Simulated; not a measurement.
C$_{3}$H$_{6}$B$_{2}$. Total charge 0; spin multiplicity 1. The bonds changed during the relaxation, so this is another structure than the one it started from.

Z-matrix (Å, degrees):
```
C
C 1 1.364
B 1 1.755 2 57.3
C 1 1.500 2 106.9 3 -29.6
H 1 1.090 2 126.0 3 136.3
B 2 1.493 1 149.2 3 -155.7
H 3 1.191 1 143.0 2 99.6
H 4 1.089 1 118.6 2 144.7
H 4 1.087 1 112.6 2 -81.4
H 6 1.197 2 120.0 1 -87.4
H 6 1.196 2 120.2 1 98.4
```

Q: What are the harmonic wavenumbers in cm⁻¹ at PBE0-D4/def2-TZVP (finite differences of forces, unscaled)? (Estimate.)

A: the program gave: 161, 230, 307, 444, 600, 723, 750, 838, 869, 906, 927, 971, 992, 1012, 1048, 1107, 1157, 1201, 1283, 1469, 1639, 2584, 2659, 2662, 3108, 3124, 3175.

Q: Is this a minimum?

A: Yes, all 27 modes are real.

Q: Give the ideal-gas thermochemistry at 298.15 K and 1 bar (rigid rotor, harmonic oscillator; point group C1, symmetry number 1).

A: Zero-point energy 215.0 kJ/mol; H(298) − E = 231.8 kJ/mol; entropy 300.8 J/(mol·K), of which translation 160.7, rotation 103.5, vibration 36.6; G(298) − E = 142.1 kJ/mol.

Q: Rotational constants (cm⁻¹)?

A: 0.5341, 0.1356, 0.1187.

Wall times of runs on this molecule (11 atoms): PBE0-D4/def2-TZVP relaxation, 45 s; PBE0-D4/def2-TZVP vibrational analysis, 4.1 min. They ran on 2 threads of Arm Neoverse V1. The hosts were shared, so the times are rough. The program was a development build.
